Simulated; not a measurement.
Isolated molecules relaxed with PBE0-D4/def2-TZVP; ΔE leaves out vibrations. CCSD(T)/CBS is the MP2 limit (def2-TZVPP, def2-QZVPP) plus CCSD(T) − MP2 in def2-TZVPP, frozen cores. This one scheme is used for every species. One conformer a species, not always the lowest.

`[CH3][Al]([NH2])[AlH2]` + `N=CO` → `[CH3][Al]([NH2])[OH]` + `N=[CH][AlH2]`  (formal exchange of groups at the Al–Al bond)

| species | CCSD(T)/CBS(def2) energy (Eh) |
| --- | --- |
| `[CH3][Al]([NH2])[AlH2]` | -581.02251 |
| `N=CO` | -169.71775 |
| `[CH3][Al]([NH2])[OH]` | -413.67161 |
| `N=[CH][AlH2]` | -337.11808 |

Q: Work out ΔE.

A: ΔE = (-413.67161) + (-337.11808) − (-581.02251) − (-169.71775) = -0.04943 Eh = -31.0 kcal/mol.

Largest T1 diagnostic among the species: 0.014.

At CCSD(T), def2-SVP lies +4.9 kcal/mol from the extrapolated value and def2-TZVPP +1.3 kcal/mol. Leaving LDA and LC-ωPBE aside and taking each functional with its dispersion term where it has one, the values, not all of them listed here, spread over 9.1 kcal/mol, from ωB97M-V to PBE-D4. LDA lies +2.6 kcal/mol from PBE without D4.

Wall-clock times of runs on species here (6 to 11 atoms): LC-wPBE/def2-TZVPP single point (3 runs), 0.9 to 3.3 s each; CCSD(T)/def2-QZVPP single point, 9.2 min. They ran on 2 threads of Arm Neoverse V2. The hosts were shared, and the program was a development build.
